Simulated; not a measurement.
Geometry optimisation, RKS PBE/def2-SVP.

Input file:

```yaml
crystal:
  periodic: [false, false, false]
  atoms:
    - { symbol: Ta, position_ang: [0.0, 0.0, 0.0] }
    - { symbol: "N", position_ang: [2.51, 0.0, 0.0] }
    - { symbol: H, position_ang: [3.04, -0.5118, 0.762] }
    - { symbol: H, position_ang: [3.04, 0.5118, -0.762] }
    - { symbol: O, position_ang: [0.0, 0.0, 2.02] }
    - { symbol: H, position_ang: [-0.2547, -0.9174, 2.3571] }
    - { symbol: O, position_ang: [0.0, 0.0, -2.02] }
    - { symbol: H, position_ang: [-0.6343, -0.71, -2.3571] }
    - { symbol: Cl, position_ang: [-1.235, 2.139, 0.0] }
    - { symbol: O, position_ang: [-1.01, -1.7493, 0.0] }
    - { symbol: H, position_ang: [-1.6563, -1.7655, 0.776] }
    - { symbol: Cl, position_ang: [0.8734, 2.3395, -1.1987] }
    - { symbol: H, position_ang: [2.1754, 1.236, -0.6333] }
basis:
  gaussian: { orbitals: def2-SVP }
hamiltonian:
  xc: pbe
relax:
  f_tol: 0.15
  max_steps: 25
  restrain:
    - { distance: [0, 11], at: 3.67, k: 30.0 }
    - { distance: [12, 1], at: 2.26, k: 30.0 }
    - { distance: [0, 1], at: 2.16, k: 30.0 }
    - { distance: [12, 11], at: 1.37, k: 30.0 }
```

Launched with:

```bash
$ dft run input.yaml --threads 4 --pin off --max-ram 5120MiB --backend cpu --events-out ev --progress --plain --runs-dir out
```

Where does it end, and by what steps?

It did not converge within its limit. The restraints hold the end off the free minimum; the threshold counts their pulls, which the force column leaves out. Restrained pairs: Ta1–Cl12 (2.77 → 3.68 Å), N2–H13 (1.43 → 2.24 Å), Ta1–N2 (2.51 → 2.12 Å), Cl12–H13 (1.80 → 1.35 Å). After 24 steps the energy has fallen by 5.302 eV (the restraints' own energy left out); H6 moved furthest, 1.87 Å.

```csv
step,energy less start (eV),largest force component (eV/Å),accepted
0,0.0000,5.270,yes
1,-0.9457,4.168,yes
2,-1.6752,4.573,yes
3,-2.6251,4.385,yes
4,-3.7442,2.878,yes
5,-4.5073,1.761,yes
6,-4.7124,1.564,yes
7,-4.9741,1.394,yes
8,-5.0892,1.320,yes
9,-5.1158,1.357,yes
10,-5.1174,1.397,yes
11,-5.1452,1.289,yes
12,-5.1678,1.278,yes
13,-5.1823,1.220,yes
14,-5.1341,1.733,no
15,-5.1933,1.160,yes
16,-5.1994,1.101,yes
17,-5.2074,1.047,yes
18,-5.2386,1.071,yes
19,-5.2620,1.007,yes
20,-5.2586,1.080,no
21,-5.2735,1.024,yes
22,-5.2839,1.067,yes
23,-5.2998,1.074,yes
24,-5.3024,1.260,yes
```

```xyz
13
Properties=species:S:1:pos:R:3
Ta -0.206 -0.229 -0.070
N 1.893 -0.517 -0.181
H 2.456 -0.732 0.649
H 2.352 -0.869 -1.028
O 0.136 0.149 1.776
H 0.527 0.782 2.427
O -0.100 -0.258 -1.970
H 0.165 0.234 -2.790
Cl -1.797 1.536 -0.094
O -1.097 -1.897 0.165
H -1.301 -2.235 1.057
Cl 1.636 2.917 -0.536
H 2.184 1.691 -0.461
```

The run took 64 s on 4 threads of Arm Neoverse V2 (shared host), peak memory 0.24 GiB.
